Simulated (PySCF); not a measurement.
## Heavy-atom effects in Ag(OPMe3)(CF3) (C[P+](C)(C)[O-]->[Ag][C](F)(F)F, C$_{4}$H$_{9}$AgF$_{3}$OP)

Geometry:
| atom | x (Å) | y (Å) | z (Å) |
| --- | --- | --- | --- |
| Ag1 | 0.146 | -1.122 | -1.954 |
| O2 | 0.115 | -1.364 | 0.170 |
| P3 | -0.014 | -0.140 | 1.073 |
| C4 | 1.369 | 1.007 | 0.886 |
| C5 | -0.060 | -0.646 | 2.802 |
| C6 | -1.520 | 0.802 | 0.751 |
| H7 | 1.277 | 1.869 | 1.562 |
| H8 | 1.394 | 1.356 | -0.157 |
| H9 | 2.304 | 0.469 | 1.094 |
| H10 | 0.857 | -1.206 | 3.033 |
| H11 | -0.145 | 0.219 | 3.476 |
| H12 | -0.922 | -1.314 | 2.949 |
| H13 | -1.503 | 1.143 | -0.295 |
| H14 | -2.386 | 0.136 | 0.882 |
| H15 | -1.613 | 1.669 | 1.422 |
| C16 | 0.157 | -0.790 | -3.999 |
| F17 | -0.942 | -1.263 | -4.638 |
| F18 | 1.208 | -1.359 | -4.640 |
| F19 | 0.215 | 0.527 | -4.335 |

[PySCF 2.14 with density-fitted X2C routines: GIAO shieldings; PBE0/pcSseg-1 (x2c-TZVPall-2c with s functions decontracted on Ag, pcSseg-1 with s functions decontracted on P), gas phase, finite nuclei, PBE0-D3(BJ)/def2-SVP geometry]

Equivalent atoms are averaged.

Isotropic shieldings, scalar-relativistic X2C:
| atoms | σ (ppm) |
| --- | --- |
| Ag1 | 3477 |
| P3 | 282.4 |
| F17/F18/F19 | 200.1 |
| O2 | 265.4 |
| C4/C5/C6 | 164.5 |
| C16 | 33.7 |
| H7/H8/H9/H10/H11/H12/H13/H14/H15 | 29.76 |

**Question.** What does spin–orbit coupling add to each value?

**Answer.** 
```tsv
atoms	place against the nearest atom past Zn	spin change	σ, full (ppm)
Ag1	itself	+754	4231
P3	2 bonds away	+19.1	301.5
F17/F18/F19	2 bonds away	+1.6	201.8
O2	bonded	-2.7	262.7
C4/C5/C6	3 bonds away	+0.9	165.4
C16	bonded	+1.5	35.2
H7/H8/H9/H10/H11/H12/H13/H14/H15	4 bonds away	0.00	29.76
```

Spin change: spin–orbit X2C less spin-free X2C; at a heavy nucleus it also holds the spin-dependent field terms, which shield all compounds of the element alike (a few ppm at F already). Among H and C the largest spin change is at C16 (bonded): shielded by 1.5 ppm, so its chemical shift falls against a spin-free estimate.

**Question.** How much does spin–orbit coupling lower the total energy, and what happens to the HOMO–LUMO gap?

**Answer.** With screened-nuclear spin–orbit coupling the energy falls by 15.0 eV, nearly all of it in the cores of the heavy atoms; the gap goes from 5.73 to 5.72 eV.

Run times: of two timed runs behind this (inputs of 19 atoms), the shorter took 5.7 min of wall time and the longer 19 min, on one thread of Arm Neoverse N1. The hosts were shared with other jobs.
